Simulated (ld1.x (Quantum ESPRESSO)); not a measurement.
## Bk: variants of one ultrasoft potential

Base potential:

| Item | Value |
| --- | --- |
| Element | berkelium |
| Generator | ld1.x (Quantum ESPRESSO) 7.5 |
| Type | ultrasoft |
| Functional | LDA (PZ) |
| Relativity | scalar-relativistic |
| Frozen core | [Xe] 4f14 5d10 6s2 |
| Valence charge | 17 |
| Reference configuration | 5f8.5 6p6 6d0.5 7s2 7p0 |
| Partial waves | 7s (bound): rcut 2.70, rcutus 3.60 bohr; 7s channel at 4.75 Ry: rcut 2.70, rcutus 3.60 bohr; 6p (bound): rcut 2.20, rcutus 2.40 bohr; 7p (bound, empty): rcut 2.20, rcutus 2.40 bohr; 6d (bound): rcut 3.05, rcutus 3.75 bohr; 6d channel at 0.2 Ry: rcut 3.05, rcutus 3.75 bohr; 5f (bound): rcut 0.80, rcutus 1.10 bohr; 5f channel at 1.1 Ry: rcut 0.80, rcutus 1.10 bohr |
| Local potential | all-electron potential smoothed inside 3.00 bohr (lloc = -2) |
| Core correction | Bessel-smoothed model core inside 0.80 bohr |
| Augmentation charge | PSQ, radius 0.90 bohr |

Cutoffs, loose and tight: the cutoffs (Ry, on a coarse ladder) from which the occupation-weighted sum of valence levels, in a spherical-Bessel basis at the reference potential, stays within 10 and 1 mRy of its value at 400 Ry. They do not see the model core or the augmentation charge, which bear on the density cutoff. Test errors are all-electron minus pseudo excitation energies from the reference, over the configurations 5f9 6p6 6d0 7s2 7p0; 5f9 6p6 6d0 7s1 7p0; 5f9 6p6 6d0 7s0 7p0; 5f9 6p6 6d0 7s0 7p1; 5f8 6p6 6d1 7s2 7p0; 5f8 6p6 6d0 7s2 7p0; 5f9 6p6 6d0.5 7s1.5 7p0 (two spin-polarised tests are not counted in the largest error). A dash means not determined; rows that change the core or the reference have their own tests. The largest error is taken over the tests solved by every variant that gives reliable tests at all: 5f8 6p6 6d0 7s2 7p0; 5f8 6p6 6d1 7s2 7p0; 5f9 6p6 6d0 7s0 7p0; 5f9 6p6 6d0 7s0 7p1; 5f9 6p6 6d0 7s1 7p0; 5f9 6p6 6d0 7s2 7p0; 5f9 6p6 6d0.5 7s1.5 7p0.

A true bound ghost makes a file unfit for plane-wave use even where its test errors are small: the radial tests pick states by their node count and pass the ghost by.

Cutoffs are not given where the Bessel-basis levels miss the radial ones by over 6 mRy, ghosts where they miss by over 20 mRy; a channel whose overlap is not positive is not tested.

A file whose overlap is not positive is unfit for use, and its test errors describe a broken file.

| change | outcome | cutoff, loose | cutoff, tight | bound ghosts | largest test error (meV) |
| --- | --- | --- | --- | --- | --- |
| base | generated | 160 Ry | 260 Ry | none | -100 |
| reference 5f8 6p6 6d1 7s2 7p0 | generated | 160 Ry | 260 Ry | none | test run stopped at test 1 of 9 (negative rho) |
| augmentation PSQ, inside the norm-conserving radii | failed: find_q: problem finding q | – | – | – | – |
| waves 7s (bound): rcut 2.70, rcutus 4.08 bohr; 7s channel at 4.75 Ry: rcut 2.70, rcutus 4.08 bohr | failed: chargeps: negative rho | – | – | – | – |
| core [Xe] 4f14 5d10 5f8, valence charge 11; reference 6s2 6p6 6d1 7s0 7p0; waves now 6s (bound): rcut 2.20, rcutus 2.60 bohr; 7s (bound): rcut 2.20, rcutus 2.60 bohr; 6p (bound): rcut 2.30, rcutus 2.70 bohr; 7p (bound): rcut 2.30, rcutus 2.70 bohr; 6d (bound): rcut 2.30, rcutus 2.45 bohr; 6d channel at 0.2 Ry: rcut 2.30, rcutus 2.45 bohr; local potential all-electron potential smoothed inside 2.35 bohr (lloc = -2); core correction a·sin(br)/r model core, default radius (core density twice the valence density); augmentation PSQ, radius 2.00 bohr | failed: chargeps: negative rho | – | – | – | – |
| waves 6p (bound): rcut 2.20, rcutus 3.70 bohr; 7p (bound): rcut 2.20, rcutus 3.70 bohr | generated | 160 Ry | 260 Ry | none | test run stopped at test 1 of 9 (negative rho) |
| local potential all-electron potential smoothed inside 2.02 bohr (lloc = -2) | generated, overlap not positive | – | – | not determined (overlap not positive) | -95 |
| wave 7s channel at 4.75 Ry: rcut 2.70, rcutus 3.60 bohr becomes 7s channel at -0.02 Ry: rcut 2.70, rcutus 3.60 bohr | generated | 160 Ry | 260 Ry | none | test run stopped at test 1 of 9 (negative rho) |
| type PAW; local potential all-electron potential smoothed inside 2.10 bohr (lloc = -1); augmentation PSQ, inside the norm-conserving radii | failed: find_q: problem finding q | – | – | – | – |

Q: What comes out with this change to the base: local potential all-electron potential smoothed inside 2.20 bohr (lloc = -2)?

A: outcome: generated; cutoff, loose: 160 Ry; cutoff, tight: 260 Ry; bound ghosts: s; largest test error (meV): -96.

Q: What comes out with this change to the base: waves 5f (bound): rcut 0.80, rcutus 0.84 bohr; 5f channel at 1.1 Ry: rcut 0.80, rcutus 0.84 bohr?

A: outcome: failed: compute_q_3bess: problem with the q_i coefficients. Cause: no Bessel wave vectors were found for the pseudised augmentation function at its matching radius.

Timing: 11 timed runs behind this (5 unconverged or failed) lasted 1.1 to 13 s of wall time each (median 4.5 s), on one thread (processor not recorded).
